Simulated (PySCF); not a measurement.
## BeAt⁻: from constants to spectrum

RHF-CCSD(T) constants of BeAt⁻, ¹Σ⁺ (singlet), closed shell (Be aug-cc-pVDZ, At aug-cc-pVDZ-PP with ECP60; scalar-relativistic core potentials (PySCF 2.14); masses 9.0122 and 209.9871 u):

```
ωe   : 259.3 cm⁻¹
ωexe : 4.81 cm⁻¹
Be   : 0.28396 cm⁻¹
αe   : 0.00603 cm⁻¹
```

What force constant and bond length do these constants imply?

Reduced mass μred = 8.6413 u; k = 5.8918×10⁻⁷·μred·ωe² (u, cm⁻¹, mdyn/Å) = 0.342 mdyn/Å; Re = √(16.8576/(μred·Be)) (u, cm⁻¹, Å) = 2.621 Å.

Estimate the centrifugal constant D from the Kratzer relation and find the Dunham coefficient a1.

D = 4Be³/ωe² = 1.36e-06 cm⁻¹; a1 = −1 − αeωe/(6Be²) = -4.23.

Correlated steps freeze 4 core orbitals. Spin–orbit coupling is left out.
